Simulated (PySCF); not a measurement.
**A computed series M(CO3)**

Computed with PySCF 2.14.0, PBE0, def2-SVP on the ligands, density fitting, scalar-relativistic core potentials, no spin-orbit coupling, vacuum. Each member is relaxed from one template within its symmetry. Distances are means of the shortest metal–ligand contacts, charges and spins Mulliken's. lcecp potentials hold a fixed number of 4f electrons in the core, out of states, spins and gaps.

```json
{"metal": "Pb", "basis on the metal": "def2-SVP with ECP60", "point group": "C2v", "M–CO3 (Å)": "2.159", "charge on M (e)": "0.86", "dipole (D)": "8.40", "strongest infrared band, degenerate modes summed (cm⁻¹)": "1911", "unstable modes (below −25 cm⁻¹)": "0"}
```

**Question.** Order these by the M–CO3 distance, lowest first.
A. Eu, lcecp-0-SVP with ECP53
B. Dy, lcecp-0-SVP with ECP56
C. Nd, lcecp-0-SVP with ECP50
D. La, lcecp-0-SVP with ECP47
E. Yb, lcecp-0-SVP with ECP60

**Answer.** E (2.151), B (2.171), A (2.198), C (2.233), D (2.283).

**Question.** What else do they give?

**Answer.** 
```
metal      basis on the metal  point group  M–CO3 (Å)  charge on M (e)  dipole (D)  strongest infrared band, degenerate modes summed (cm⁻¹)  unstable modes (below −25 cm⁻¹)
   La  lcecp-0-SVP with ECP47          C2v      2.283             1.00       13.52                                                     1867                                0
   Nd  lcecp-0-SVP with ECP50          C2v      2.233             0.97       13.35                                                     1870                                0
   Eu  lcecp-0-SVP with ECP53          C2v      2.198             0.97       13.36                                                     1869                                0
   Dy  lcecp-0-SVP with ECP56          C2v      2.171             0.96       13.41                                                     1867                                0
   Yb  lcecp-0-SVP with ECP60          C2v      2.151             0.97       13.57                                                     1862                                0
```

From La to Yb the M–CO3 distance shrinks by 0.13 Å, the lanthanide contraction.

One start shape was tried for each, so a minimum needn't be the lowest isomer. Oxidation states forced by the potential, rare, strongly oxidising or of another configuration in reality: La(CO3), Nd(CO3), Dy(CO3).

Timing: 18 timed runs behind this (inputs of 5 atoms) needed 6.4 to 57 s of wall time each (median 21 s), on 2 threads of various AMD EPYC and Arm Neoverse processors. The hosts were shared, so the times are rough.
